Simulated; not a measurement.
```yaml
crystal:
  periodic: [false, false, false]
  atoms:
    - {symbol: Cr, position_ang: [0.176238, 0.016444, 0.037745]}
    - {symbol: C, position_ang: [-0.329555, 1.347522, 1.614311]}
    - {symbol: C, position_ang: [-0.907538, 2.718057, 1.711890]}
    - {symbol: C, position_ang: [-1.224803, 0.185351, 1.621455]}
    - {symbol: C, position_ang: [-0.655103, -1.132050, 1.602847]}
    - {symbol: C, position_ang: [0.728445, -1.327896, 1.625412]}
    - {symbol: C, position_ang: [1.622870, -0.256130, 1.606744]}
    - {symbol: C, position_ang: [1.059962, 1.109254, 1.580488]}
    - {symbol: H, position_ang: [-1.058014, 3.057442, 2.716570]}
    - {symbol: H, position_ang: [-0.172015, 3.487141, 1.223986]}
    - {symbol: H, position_ang: [-1.861317, 2.776688, 1.147233]}
    - {symbol: H, position_ang: [-2.314608, 0.373816, 1.521749]}
    - {symbol: H, position_ang: [-1.395896, -1.979834, 1.530645]}
    - {symbol: H, position_ang: [1.122289, -2.403829, 1.554968]}
    - {symbol: H, position_ang: [2.730946, -0.391320, 1.537068]}
    - {symbol: H, position_ang: [1.781537, 1.932173, 1.562152]}
    - {symbol: C, position_ang: [-0.042767, -1.381133, -1.585089]}
    - {symbol: C, position_ang: [-0.363907, -2.820855, -1.652327]}
    - {symbol: C, position_ang: [-1.119621, -0.349678, -1.615552]}
    - {symbol: C, position_ang: [-0.834138, 0.987573, -1.572856]}
    - {symbol: C, position_ang: [0.453162, 1.455428, -1.597048]}
    - {symbol: C, position_ang: [1.559444, 0.474937, -1.594062]}
    - {symbol: C, position_ang: [1.248436, -0.897519, -1.626227]}
    - {symbol: H, position_ang: [-0.411108, -3.155819, -2.747967]}
    - {symbol: H, position_ang: [0.492923, -3.430536, -1.231788]}
    - {symbol: H, position_ang: [-1.296350, -3.125488, -1.209295]}
    - {symbol: H, position_ang: [-2.177828, -0.758332, -1.551193]}
    - {symbol: H, position_ang: [-1.716364, 1.667003, -1.533149]}
    - {symbol: H, position_ang: [0.739204, 2.466057, -1.443407]}
    - {symbol: H, position_ang: [2.599841, 0.903622, -1.464128]}
    - {symbol: H, position_ang: [2.102248, -1.583457, -1.559825]}
basis:
  gaussian: {orbitals: def2-SVP, final_grid: {core_spheres: 8, valence_spheres: 7, degree: 23}}
total_charge: 1
magnetization: {spin_polarized: true, initial_magnetization: 1}
hamiltonian: {xc: {name: BHLYP}, dispersion: d3bj}
scf: {omitted_lower_state_checks: [starts]}
output: {forces: true}
```

```sh
$ dft run in.yaml --threads 2 --pin off --events-out ev --progress --plain --max-ram 22528MiB --backend cuda --devices 0, --max-vram 18GiB
```

Shortened log:

```
Functional definition: BHLYP
3233 factors; integrals over basis functions are off by at most 1.4e-3 eV
mean field evaluation 1: about -43145.5679 eV, gradient 7.2e1 eV
mean field evaluation 2: about -43024.9685 eV, gradient 1.6e2 eV
mean field evaluation 4: about -43154.4308 eV, gradient 6.5e1 eV
mean field evaluation 8: about -43168.5353 eV, gradient 7.8e-1 eV
mean field evaluation 16: about -43168.8471 eV, gradient 5.6e-2 eV
mean field evaluation 32: about -43168.8472 eV, gradient 8.3e-4 eV
mean field -43168.84716717 eV, -1586.4258724980 hartree, gradient 2.7e-5 eV, S^2 0.871727; 0 other end points of the search recorded, 0 dependent functions left out
reference -43168.84749820 eV, -1586.4258846629 hartree; 62, 61 occupied and 245, 246 virtual orbitals, 3233 factors
Total energy: -43170.41535619 eV, -1586.4835023816 hartree
Atom 0 at     0.176238     0.016444     0.037745 Å, force     0.764232    -0.029885    -0.939817 eV/Å
Atom 1 at    -0.329555     1.347522     1.614311 Å, force    -1.086466    -1.544892     0.996604 eV/Å
Atom 2 at    -0.907538     2.718057     1.711890 Å, force     1.212852     1.533148    -2.667494 eV/Å
Atom 3 at    -1.224803     0.185351     1.621455 Å, force     1.188112     0.888758    -0.099638 eV/Å
Atom 4 at    -0.655103    -1.132050     1.602847 Å, force    -2.579074     0.159229     0.197392 eV/Å
Atom 5 at     0.728445    -1.327896     1.625412 Å, force     1.138676    -2.453595    -0.057790 eV/Å
Atom 6 at     1.622870    -0.256130     1.606744 Å, force    -0.239291     2.046982     0.010216 eV/Å
Atom 7 at     1.059962     1.109254     1.580488 Å, force     1.357044    -1.370310     0.656073 eV/Å
Atom 8 at    -1.058014     3.057442     2.716570 Å, force    -0.156753    -0.059776     0.808944 eV/Å
Atom 9 at    -0.172015     3.487141     1.223986 Å, force    -1.411352    -1.375067     0.871056 eV/Å
Atom 10 at    -1.861317     2.776688     1.147233 Å, force     0.472062     0.045505     0.454557 eV/Å
Atom 11 at    -2.314608     0.373816     1.521749 Å, force     0.950071    -0.388653     0.199389 eV/Å
Atom 12 at    -1.395896    -1.979834     1.530645 Å, force     1.279066     0.889098     0.067483 eV/Å
Atom 13 at     1.122289    -2.403829     1.554968 Å, force    -0.635906     1.896257     0.106350 eV/Å
Atom 14 at     2.730946    -0.391320     1.537068 Å, force    -1.288457     0.081050     0.059897 eV/Å
Atom 15 at     1.781537     1.932173     1.562152 Å, force    -0.460067    -0.184290    -0.143384 eV/Å
Atom 16 at    -0.042767    -1.381133    -1.585089 Å, force    -2.767922     1.968217    -0.722548 eV/Å
Atom 17 at    -0.363907    -2.820855    -1.652327 Å, force     1.679931    -1.708330    -1.517470 eV/Å
Atom 18 at    -1.119621    -0.349678    -1.615552 Å, force    -0.329427    -4.393255     0.370265 eV/Å
Atom 19 at    -0.834138     0.987573    -1.572856 Å, force    -2.552945     1.810539    -0.697215 eV/Å
Atom 20 at     0.453162     1.455428    -1.597048 Å, force     3.286226    -2.074170     0.511561 eV/Å
Atom 21 at     1.559444     0.474937    -1.594062 Å, force    -1.098784     2.302599     0.284857 eV/Å
Atom 22 at     1.248436    -0.897519    -1.626227 Å, force     2.270668     0.094232     0.222543 eV/Å
Atom 23 at    -0.411108    -3.155819    -2.747967 Å, force    -0.017550     0.593099     1.384051 eV/Å
Atom 24 at     0.492923    -3.430536    -1.231788 Å, force    -1.095334     0.637750    -0.234120 eV/Å
Atom 25 at    -1.296350    -3.125488    -1.209295 Å, force    -0.384222     0.106968     0.417404 eV/Å
Atom 26 at    -2.177828    -0.758332    -1.551193 Å, force     1.523244     0.888231    -0.142256 eV/Å
Atom 27 at    -1.716364     1.667003    -1.533149 Å, force     1.017616    -0.351529     0.091619 eV/Å
Atom 28 at     0.739204     2.466057    -1.443407 Å, force    -0.164781     0.912229    -0.109117 eV/Å
Atom 29 at     2.599841     0.903622    -1.464128 Å, force    -1.398626    -1.006834    -0.344108 eV/Å
Atom 30 at     2.102248    -1.583457    -1.559825 Å, force    -0.472843     0.086694    -0.035303 eV/Å
Dipole moment:     0.055234    -0.022933    -0.058954 e Å
Checks for a lower state left out: starts
```

It took 7 s on 2 threads of AMD EPYC 7R13 on a shared host and a share (18 GiB) of an NVIDIA H100 80GB HBM3, peak host memory 1.1 GiB.

The charge 1 doublet is spin-contaminated (final ⟨S²⟩ up to 0.87, 0.75 for a pure state).

The dipole of an ion depends on the origin.
